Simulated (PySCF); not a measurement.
PySCF input for B(Cl)3(OH2) (BCl3H2O), SMILES ClB(Cl)Cl.O (of its parts, which are bonded in the computed structure), neutral, multiplicity 1, PBE-D3(BJ)/def2-SVP. Coordinates come from a PBE-D3(BJ)/def2-SVP optimisation. The structure was generated by enumeration; whether it is a known compound was not checked.

```python
import numpy as np
from pyscf import gto, scf, dft, df
from pyscf.hessian import thermo

mol = gto.M(
    atom='''
    B    -0.05804920    0.04644938   -0.00000001
    Cl    0.41956416   -0.83139255    1.54197838
    Cl    0.21314216    1.82131117   -0.00000022
    Cl    0.41956416   -0.83139291   -1.54197818
    O    -1.73316966   -0.17766453    0.00000003
    H    -1.86649748   -0.75293393   -0.79067013
    H    -1.86649748   -0.75293375    0.79067030
    ''',
    basis='def2-SVP',
    charge=0,
    spin=0,
    max_memory=1600,
    verbose=3,
)
mf = dft.RKS(mol, xc='pbe').density_fit(auxbasis='def2-universal-jkfit')
mf.disp = 'd3bj'
mf.grids.level = 3
mf.conv_tol = 1e-11
mf.max_cycle = 100
mf.kernel()

# [left out here: the lines that compute and print the analytic Hessian (its translational invariance restored by hand, since the grid's response is missing), thermochemistry and intensities]
```

Program output:

```
converged SCF energy = -1480.82493556324

WARN: DFTD3 does not support analytical Hessian, using finite difference


WARN: Mole.unit (angstrom) is changed to Bohr

Mode                                 0                   1                   2
Irrep
Freq [cm^-1]                      191.1451            194.2784            209.0302
Reduced mass [au]                   1.9743             13.4689              1.8268
Force const [Dyne/A]                0.0425              0.2995              0.0470
Char temp [K]                     275.0152            279.5233            300.7479
Normal mode                   x     y     z       x     y     z       x     y     z
       0   B                -0.00  0.00  0.03   -0.01 -0.02  0.00    0.00  0.00  0.01
       1  Cl                -0.02 -0.04  0.01   -0.03  0.05  0.06    0.03  0.05 -0.00
       2  Cl                -0.00  0.00 -0.07    0.05 -0.04 -0.00   -0.00  0.00  0.06
       3  Cl                 0.02  0.04  0.01   -0.03  0.05 -0.06   -0.03 -0.05 -0.00
       4   O                -0.00  0.00  0.10    0.02 -0.12  0.00    0.00  0.00 -0.08
       5   H                -0.12  0.44 -0.20    0.06 -0.13 -0.00    0.03  0.37 -0.35
       6   H                 0.12 -0.44 -0.20    0.06 -0.13  0.00   -0.03 -0.37 -0.35
Mode                                 3                   4                   5
Irrep
Freq [cm^-1]                      280.3769            289.0706            294.7508
Reduced mass [au]                   5.7454             10.1202              7.1719
Force const [Dyne/A]                0.2661              0.4982              0.3671
Char temp [K]                     403.4000            415.9083            424.0807
Normal mode                   x     y     z       x     y     z       x     y     z
       0   B                -0.00  0.00  0.08    0.04 -0.05  0.00   -0.03 -0.05 -0.00
       1  Cl                 0.05 -0.05  0.04    0.01 -0.00  0.07    0.04  0.04 -0.02
       2  Cl                 0.00  0.00 -0.05   -0.06 -0.05 -0.00    0.01 -0.09  0.00
       3  Cl                -0.05  0.05  0.04    0.01 -0.00 -0.07    0.04  0.04  0.02
       4   O                -0.00 -0.00 -0.12    0.08  0.12 -0.00   -0.15  0.04  0.00
       5   H                 0.22 -0.08 -0.10   -0.05  0.16 -0.01   -0.22  0.06  0.01
       6   H                -0.22  0.08 -0.10   -0.05  0.16  0.01   -0.22  0.06 -0.01
Mode                                 6                   7                   8
Irrep
Freq [cm^-1]                      423.6606            558.0786            638.3850
Reduced mass [au]                  14.6793             11.5866              2.4081
Force const [Dyne/A]                1.5524              2.1262              0.5782
Char temp [K]                     609.5533            802.9509            918.4939
Normal mode                   x     y     z       x     y     z       x     y     z
       0   B                 0.09  0.01  0.00   -0.27 -0.00  0.00    0.00  0.00  0.19
       1  Cl                 0.02 -0.03  0.06    0.03 -0.02  0.03   -0.02  0.02 -0.04
       2  Cl                 0.01  0.07 -0.00    0.02  0.03 -0.00   -0.00 -0.00 -0.00
       3  Cl                 0.02 -0.03 -0.06    0.03 -0.02 -0.03    0.02 -0.02 -0.04
       4   O                -0.15 -0.02  0.00    0.01  0.01  0.00   -0.00  0.00  0.06
       5   H                -0.10 -0.04  0.01   -0.05  0.04 -0.02    0.43 -0.00 -0.03
       6   H                -0.10 -0.04 -0.01   -0.05  0.04  0.02   -0.43  0.00 -0.03
Mode                                 9                  10                  11
Irrep
Freq [cm^-1]                      669.5711            911.1633            955.6929
Reduced mass [au]                   1.5403              3.9687              1.9235
Force const [Dyne/A]                0.4069              1.9413              1.0351
Char temp [K]                     963.3637           1310.9611           1375.0294
Normal mode                   x     y     z       x     y     z       x     y     z
       0   B                 0.02 -0.12  0.00    0.01  0.25 -0.00    0.00  0.00  0.20
       1  Cl                -0.01  0.01 -0.01    0.00 -0.01  0.01   -0.00  0.01 -0.02
       2  Cl                 0.01  0.04  0.00   -0.00 -0.04  0.00    0.00 -0.00 -0.01
       3  Cl                -0.01  0.01  0.01    0.00 -0.01 -0.01    0.00 -0.01 -0.02
       4   O                 0.07 -0.06  0.00    0.03 -0.04  0.00   -0.00 -0.00 -0.06
       5   H                -0.53  0.17 -0.04   -0.28  0.10 -0.03   -0.48 -0.04  0.07
       6   H                -0.53  0.17  0.04   -0.28  0.10  0.03    0.48  0.04  0.07
Mode                                12                  13                  14
Irrep
Freq [cm^-1]                     1528.4926           3517.1360           3604.5274
Reduced mass [au]                   1.0768              1.0451              1.0827
Force const [Dyne/A]                1.4823              7.6174              8.2881
Char temp [K]                    2199.1605           5060.3756           5186.1124
Normal mode                   x     y     z       x     y     z       x     y     z
       0   B                 0.01 -0.01  0.00   -0.00 -0.00 -0.00    0.00 -0.00 -0.00
       1  Cl                 0.00  0.00 -0.00    0.00 -0.00  0.00   -0.00 -0.00  0.00
       2  Cl                -0.00  0.00  0.00    0.00  0.00 -0.00   -0.00 -0.00  0.00
       3  Cl                 0.00  0.00  0.00    0.00 -0.00 -0.00    0.00  0.00  0.00
       4   O                -0.03 -0.06 -0.00   -0.01 -0.05  0.00    0.00  0.00  0.07
       5   H                 0.22  0.49 -0.42    0.11  0.38  0.56   -0.11 -0.40 -0.54
       6   H                 0.22  0.49  0.42    0.11  0.38 -0.56    0.11  0.40 -0.54
temperature 298.1500 [K]
pressure 101325.00 [Pa]
Rotational constants [GHz] 2.13006 2.11686 1.49433
Symmetry number 1
Zero-point energy (ZPE) 0.03250 [Eh]   85325.798 [J/mol]
                           tot       elec      trans        rot        vib
Entropy [J/mol/K]       343.852      0.000    169.939    118.231     55.682
Cv [J/mol/K]             91.789      0.000     12.472     12.472     66.846
Cp [J/mol/K]            100.103      0.000     20.786     12.472     66.846
Internal energy [J/mol]                      3718.434   3718.434  95392.404
Internal energy [Eh]   -1480.78577  -1480.82494
Enthalpy [J/mol]                             6197.391   3718.434  95392.404
Enthalpy [Eh]          -1480.78483
Gibbs free energy [J/mol]                  -44469.935 -31532.194  78790.942
Gibbs free energy [Eh] -1480.82387
mode   freq/cm-1   IR/(km/mol)
   1      191.15        21.851
   2      194.28         3.509
   3      209.03        22.881
   4      280.38         1.680
   5      289.07        11.577
   6      294.75         7.574
   7      423.66        16.851
   8      558.08       137.491
   9      638.39       119.426
  10      669.57       310.686
  11      911.16       344.101
  12      955.69       162.492
  13     1528.49        79.474
  14     3517.14        47.418
  15     3604.53       175.652
max |gradient| / (hartree/bohr): 4.600286794946391e-05
APT charges: [ 1.4487 -0.509  -0.4713 -0.509  -0.6259  0.3332  0.3332]
```

The calculation finished and met its thresholds.
